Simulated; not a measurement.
Input (HF/def2-TZVP):

Input:
```yaml
crystal:
  periodic: [false, false, false]
  atoms:
    - {symbol: Sb, position_ang: [-0.00000000, -0.00000000, -0.59102357]}
    - {symbol: Cl, position_ang: [0.00000000, 0.00000000, 1.77307070]}
basis:
  gaussian:
    orbitals: def2-TZVP
hamiltonian:
  xc: {name: HF}
magnetization: {spin_polarized: true, initial_magnetization: 2}
relax: {f_tol: 0.003, max_steps: 100}
```

Output:

```
Functional definition: HF
integrals: 0.03 GiB planned
753 factors; integrals over basis functions are off by at most 2.6e-4 eV
mean field: 0.26 GiB planned
mean field evaluation 1: about -19015.0706 eV, gradient 8.4e0 eV
mean field evaluation 2: about -19015.0715 eV, gradient 8.4e0 eV
mean field evaluation 4: about -19015.7794 eV, gradient 1.6e0 eV
mean field evaluation 8: about -19015.8258 eV, gradient 2.4e-3 eV
mean field -19015.82575081 eV, -698.8187069525 hartree, gradient 2.6e-5 eV, S^2 2.019623; 0 other end points of the search recorded, 0 dependent functions left out
the calculation of the forces begins
reference -19015.82575081 eV, -698.8187069525 hartree; 21, 19 occupied and 66, 68 virtual orbitals, 753 factors
relax step   1: F+E_penalty+E_count = -19015.82575081 eV  Δ(F+E_penalty+E_count) = +0.000e0 eV  max|allowed force component| = 1.674e-1 eV/Å  Δτ_max = 0.0000 Å  (38 SCF iters, accepted)
these checks for a lower state are left out or cut short: starts, cluster_reference, orbital_swaps, neighbouring_geometries, increment
integrals: 0.03 GiB planned
753 factors; integrals over basis functions are off by at most 2.7e-4 eV
mean field: 0.26 GiB planned
mean field evaluation 16: about -19015.8267 eV, gradient 2.4e-5 eV
mean field -19015.82669710 eV, -698.8187417281 hartree, gradient 7.8e-5 eV, S^2 2.019798; 0 other end points of the search recorded, 0 dependent functions left out
the calculation of the forces begins
reference -19015.82669710 eV, -698.8187417281 hartree; 21, 19 occupied and 66, 68 virtual orbitals, 753 factors
relax step   2: F+E_penalty+E_count = -19015.82669710 eV  Δ(F+E_penalty+E_count) = -9.463e-4 eV  max|allowed force component| = 5.070e-2 eV/Å  Δτ_max = 0.0079 Å  (32 SCF iters, accepted)
these checks for a lower state are left out or cut short: starts, cluster_reference, orbital_swaps, neighbouring_geometries, increment
integrals: 0.03 GiB planned
753 factors; integrals over basis functions are off by at most 2.7e-4 eV
mean field: 0.26 GiB planned
mean field -19015.82678804 eV, -698.8187450703 hartree, gradient 7.9e-5 eV, S^2 2.019758; 0 other end points of the search recorded, 0 dependent functions left out
the calculation of the forces begins
reference -19015.82678804 eV, -698.8187450703 hartree; 21, 19 occupied and 66, 68 virtual orbitals, 753 factors
relax step   3: F+E_penalty+E_count = -19015.82678804 eV  Δ(F+E_penalty+E_count) = -9.095e-5 eV  max|allowed force component| = 1.635e-4 eV/Å  Δτ_max = 0.0018 Å  (33 SCF iters, accepted)
integrals: 0.03 GiB planned
753 factors; integrals over basis functions are off by at most 2.7e-4 eV
mean field: 0.26 GiB planned
mean field evaluation 32: about -19015.8254 eV, gradient 2.4e-1 eV
mean field -19015.82678804 eV, -698.8187450703 hartree, gradient 7.9e-5 eV, S^2 2.019758; 1 other end points of the search recorded, 0 dependent functions left out
the calculation of the forces begins
reference -19015.82678804 eV, -698.8187450703 hartree; 21, 19 occupied and 66, 68 virtual orbitals, 753 factors
Total energy: -19015.82678804 eV, -698.8187450703 hartree
Atom 0 at    -0.000000    -0.000000    -0.584876 Å, force    -0.000000    -0.000000    -0.000163 eV/Å
Atom 1 at     0.000000     0.000000     1.766923 Å, force    -0.000000     0.000000     0.000163 eV/Å
Dipole moment:     0.000000    -0.000000    -0.528878 e Å
```
